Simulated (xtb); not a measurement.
BeCl (SMILES [Be+][Cl]), charge +1, singlet, geometry from GFN2-xTB (such geometries of metal compounds can be far from the true shape).

Here is a job for xtb.
```
$ xtb mol.xyz --gfn 2 --chrg 1 --vomega --json

# file mol.xyz
2

Be    -0.00000000    -0.00000000    -1.34550453
Cl     0.00000000     0.00000000     0.31658930
```

Problem. What does this run give for the vertical electron affinity (with the method's empirical shift), vertical ionisation energy (with the method's empirical shift)?

Solution. 
```json
{
 "vertical electron affinity (with the method's empirical shift)": "7.73 eV",
 "vertical ionisation energy (with the method's empirical shift)": "21.33 eV"
}
```
